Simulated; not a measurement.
B7P7H20 rod of 2 cages (charge 0, multiplicity 1)

Computed with PBE-D3(BJ)/def2-SVP.

```
Item                                                            Result
--------------------------------------  ------------------------------
HOMO                                                          -5.75 eV
dipole moment                                                  11.53 D
LUMO                                                          -1.77 eV
HOMO–LUMO gap                                                  3.98 eV
vertical ionisation energy (Delta-SCF)                         7.89 eV
total energy                                             -2573.4179 Ha
cost                                    around 30 core-minutes (rough)
```

Bonds (Å): B1–P2 1.972, B1–P3 1.972, B1–P4 1.939, B1–H15 1.220, P2–B5 1.961, P2–B7 1.972, P2–H16 1.434, P3–B6 1.961, P3–B8 1.972, P3–H17 1.434, P4–B9 1.961, P4–H18 1.431, P4–H19 1.431, B5–P10 1.964, B5–H20 1.225, B5–H21 1.225, B6–P10 1.964, B6–H22 1.225, B6–H23 1.225, B7–P11 1.972, B7–P12 1.939, B7–H24 1.220, B8–P11 1.972, B8–P13 1.939, B8–H25 1.220, B9–P12 1.961, B9–P13 1.961, B9–H26 1.219, P10–B14 1.964, P10–H27 1.429, P11–B14 1.961, P11–H28 1.434, P12–H29 1.431, P12–H30 1.431, P13–H31 1.431, P13–H32 1.431, B14–H33 1.225, B14–H34 1.225. Bond angles (°): P2–B1–P3 105.8, P2–B1–P4 109.3, P2–B1–H15 111.1, P3–B1–P4 109.3, P3–B1–H15 111.1, P4–B1–H15 110.0, B1–P2–B5 111.4, B1–P2–B7 111.0, B1–P2–H16 106.1, B5–P2–B7 111.4, B5–P2–H16 110.6, B7–P2–H16 106.1, B1–P3–B6 111.4, B1–P3–B8 111.0, B1–P3–H17 106.1, B6–P3–B8 111.4, B6–P3–H17 110.6, B8–P3–H17 106.1, B1–P4–B9 115.2, B1–P4–H18 113.0, B1–P4–H19 113.0, B9–P4–H18 107.4, B9–P4–H19 107.4, H18–P4–H19 99.6, P2–B5–P10 104.2, P2–B5–H20 106.7, P2–B5–H21 106.7, P10–B5–H20 111.2, P10–B5–H21 111.2, H20–B5–H21 115.9, P3–B6–P10 104.2, P3–B6–H22 106.7, P3–B6–H23 106.7, P10–B6–H22 111.2, P10–B6–H23 111.2, H22–B6–H23 115.9, P2–B7–P11 105.8, P2–B7–P12 109.3, P2–B7–H24 111.1, P11–B7–P12 109.3, P11–B7–H24 111.1, P12–B7–H24 110.0, P3–B8–P11 105.8, P3–B8–P13 109.3, P3–B8–H25 111.1, P11–B8–P13 109.3, P11–B8–H25 111.1, P13–B8–H25 110.0, P4–B9–P12 105.7, P4–B9–P13 105.7, P4–B9–H26 113.0, P12–B9–P13 105.7, P12–B9–H26 113.0, P13–B9–H26 113.0, B5–P10–B6 112.5, B5–P10–B14 112.5, B5–P10–H27 106.2, B6–P10–B14 112.5, B6–P10–H27 106.2, B14–P10–H27 106.2, B7–P11–B8 111.0, B7–P11–B14 111.4, B7–P11–H28 106.1, B8–P11–B14 111.4, B8–P11–H28 106.1, B14–P11–H28 110.6, B7–P12–B9 115.2, B7–P12–H29 113.0, B7–P12–H30 113.0, B9–P12–H29 107.4, B9–P12–H30 107.4, H29–P12–H30 99.6, B8–P13–B9 115.2, B8–P13–H31 113.0, B8–P13–H32 113.0, B9–P13–H31 107.4, B9–P13–H32 107.4, H31–P13–H32 99.6, P10–B14–P11 104.2, P10–B14–H33 111.2, P10–B14–H34 111.2, P11–B14–H33 106.7, P11–B14–H34 106.7, H33–B14–H34 115.9.
Charge 0, spin multiplicity 1.
